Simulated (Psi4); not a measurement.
H2Al2F4O2, singlet, at a GFN2-xTB geometry (such geometries of metal compounds can be far from the true shape). Base run: HF/STO-3G in Psi4 1.11.

Input for Psi4:
```
memory 2 GB

molecule mol {
0 1
  Al    1.321330    0.151551   -0.004336
  Al   -1.321330   -0.151551    0.004336
  O    -0.139225    1.213896    0.001075
  H    -0.248175    2.163820    0.001916
  F     2.102528    0.239878    1.431257
  F     2.092924    0.241323   -1.445024
  O     0.139225   -1.213896   -0.001075
  H     0.248175   -2.163820   -0.001916
  F    -2.092924   -0.241323    1.445024
  F    -2.102528   -0.239878   -1.431257
}

set basis sto-3g
set reference rhf
set stability_analysis check
set scf_type pk

energy('scf')
print_variables()
```

The bond that is stretched is that between atoms 9 and 2. A test that says stable can miss a lower solution.

The base run was repeated with changes; each row names its change, and settings that it needs were set with it.

| change | ΔE vs base (eV) | <S^2> | outcome |
|---|---|---|---|
| base | 0.00 | 0.000 | converged |
| stability_analysis = follow; reference = uhf | 0.00 | 0.000 | converged |
| bond × 1.25 | 2.31 | 0.000 | converged |
| stability_analysis = follow; reference = uhf; bond × 1.25 | 2.31 | 0.000 | converged |
| bond × 1.5 | 5.62 | 0.000 | converged |
| stability_analysis = follow; reference = uhf; bond × 1.5 | 4.23 | 0.761 | converged |
| bond × 1.8 | 8.69 | 0.000 | converged |
| stability_analysis = follow; reference = uhf; bond × 1.8 | 4.75 | 0.970 | converged |
| bond × 2.2 | 10.79 | 0.000 | converged |
| stability_analysis = follow; reference = uhf; bond × 2.2 | 4.84 | 1.001 | converged |
| bond × 3.0 | - | - | not converged |
| stability_analysis = follow; reference = uhf; bond × 3.0 | - | - | not converged |

Psi4 reported an instability in these rows: stability_analysis = follow; reference = uhf; bond × 1.5; stability_analysis = follow; reference = uhf; bond × 1.8; stability_analysis = follow; reference = uhf; bond × 2.2 (restricted rows aren't judged here).

Where a bond breaks into two radicals, a solution with restricted orbitals usually stops being the lowest and lies too high; an unrestricted one lies lower at the price of spin contamination, which <S^2> shows.
